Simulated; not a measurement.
Reactions of `F[BH][SnH2][SiH3]`.

Isolated molecules relaxed with PBE0-D4/def2-TZVP; ΔE leaves out vibrations. CBS: MP2 limit from def2 TZ/QZ plus the TZ coupled-cluster correction, frozen cores. This one scheme is used for every species. DFT in def2-TZVPP. def2 core potentials past Kr. For Sn outer-core shells are correlated without core-valence functions, which leaves a few kJ/mol of doubt a bond. Each species was taken in one conformer, which may not be the lowest.

```
                                                                   reaction  PBE0-D4 (kcal/mol)  r2SCAN-D4 (kcal/mol)  CCSD/CBS(def2) (kcal/mol)  B2PLYP (kcal/mol)
   `F[BH][SnH2][SiH3]` + `[NH2][AlH2]` → `[NH2][AlH][BH]F` + `[SiH3][SnH3]`                 6.2                   7.0                        6.9                6.7
 `F[BH][SnH2][SiH3]` + `BC(O)[SiH3]` → `OC([SiH3])BF` + `[BH2][SnH2][SiH3]`                 0.7                   0.8                       -1.2               -0.3
        `F[BH][SnH2][SiH3]` + `S[SiH2]S` → `FB[SiH2]S` + `[SiH3][SnH2][SH]`                 2.7                   3.0                        2.7                2.7
          `F[BH][SnH2][SiH3]` + `N[SiH3]` → `[SiH3][NH][SnH2][SiH3]` + `BF`                -2.1                  -2.5                       -5.0               -3.9
             `F[BH][SnH2][SiH3]` + `CC(=O)O` → `CC(=O)OBF` + `[SiH3][SnH3]`               -29.6                 -31.1                      -30.8              -31.8
                                  `F[BH][SnH2][SiH3]` → `F[SiH2][BH][SnH3]`                14.3                  13.4                       11.6               13.3
`F[BH][SnH2][SiH3]` + `C[Si](C)(F)S` → `[SiH3][SnH2][SH]` + `C[Si](C)(F)BF`                 6.6                   7.4                        6.2                6.2
                       `F[BH][SnH2][SiH3]` + H₂ → `[BH2][SnH2][SiH3]` + H–F                28.4                  31.0                       26.6               29.5
                           `F[BH][SnH2][SiH3]` + H₂ → `[SiH3][SnH3]` + `BF`                -7.2                  -6.8                       -8.4               -9.2
                     `F[BH][SnH2][SiH3]` + `FCS` → `FBSCF` + `[SiH3][SnH3]`               -22.9                 -24.0                      -21.4              -22.8
```

Problem. Give the CCSD(T)/CBS values in the same order. (An estimate is asked.)

Solution. Computed: 7.1, -0.5, 2.9, -5.3, -30.4, 12.3, 6.5, 27.4, -7.2, -21.7 kcal/mol.

Largest T1 diagnostic: 0.015, for `CC(=O)OBF`.

Wall times of runs on species here (2 to 13 atoms): PBE0-D4/def2-TZVPP single point (22 runs), 0.05 to 6 s each on 2 to 4 threads, plus one NVIDIA H100 GPU for one of the runs; r2SCAN-D4/def2-TZVPP single point (22 runs), 0.2 to 9.5 s each on 2 to 4 threads, plus one NVIDIA H100 GPU for one of the runs; PBE0-D4/def2-TZVP relaxation (22 runs), 0.15 s to 4.9 min each on 2 to 4 threads, plus one NVIDIA H100 GPU for one of the runs; CCSD(T)/def2-TZVPP single point (22 runs), 0.1 s to 7.9 min each on 2 to 4 threads, plus one NVIDIA H100 GPU for one of the runs; PBE0-D4/def2-TZVP vibrational analysis (19 runs), 0.15 s to 5.4 min each on 2 to 4 threads. They ran on various AMD EPYC, Arm Neoverse and Intel Xeon processors (where recorded). Some hosts and some GPUs were shared with other jobs. The program was a development build.
